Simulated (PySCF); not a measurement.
Run record: geometry optimisation, `C[SiH2][AsH]C`.

Method: PBE0-D3(BJ)/def2-SVP geometry optimisation, gas phase (PySCF 2.14.0). Start geometry: GFN2-xTB. The command runs a driver script over a list of jobs; the input below is this job's line of settings and its coordinates in Å.

Command:
```bash
OMP_NUM_THREADS=1 python probes_run.py task.json out
```

Input:
```
{"job": {"xc": "PBE0", "basis": "def2-SVP", "d3": "d3bj", "grid": 1, "shake": 0.01, "kind": "geom"}, "charge": 0, "multiplicity": 1}
C     -1.921800     0.565540    -0.628810
Si    -0.837800    -0.899770    -0.207920
As     1.220690    -0.570050    -1.238260
C      2.045450     0.607980     0.160750
H     -1.534210     1.509680    -0.246380
H     -2.946870     0.482200    -0.232180
H     -2.020790     0.705000    -1.710650
H     -0.756060    -1.002240     1.260090
H     -1.491190    -2.113970    -0.672820
H      1.790870    -1.843230    -0.631730
H      3.076190     0.720050     0.017940
H      1.852370     0.217620     1.174070
H      1.528980     1.604300     0.084330
```

Output:
```
step   0  E = -2606.08954045  max force = 0.057834
step   1  E = -2606.09481092  max force = 0.015068
step   2  E = -2606.09518661  max force = 0.003020
step   3  E = -2606.09522285  max force = 0.000560
step   4  E = -2606.09523067  max force = 0.000772
step   5  E = -2606.09523654  max force = 0.000557
step   6  E = -2606.09523868  max force = 0.000330
optimisation converged
```

Energies in Eh; «max force» is the largest Cartesian gradient component in Eh/bohr.

Give the first gradient maximum in eV/Å.

With 1 Eh/bohr = 51.422 eV/Å, 2.974 eV/Å.

How much energy does the optimisation release, in eV?

E(step 0) − E(last step) = 0.005698 Eh, which is 0.155 eV.

Main results: final energy -2606.09524 Eh after 6 steps; dipole 1.19 D.

Hardware: one thread, AMD EPYC 9R45 (x86_64), no GPU (shared host). Cost: 21 s wall, 0.52 GiB resident at most.
Labels such as C1 count atoms from 1, the log's own numbers from 0.
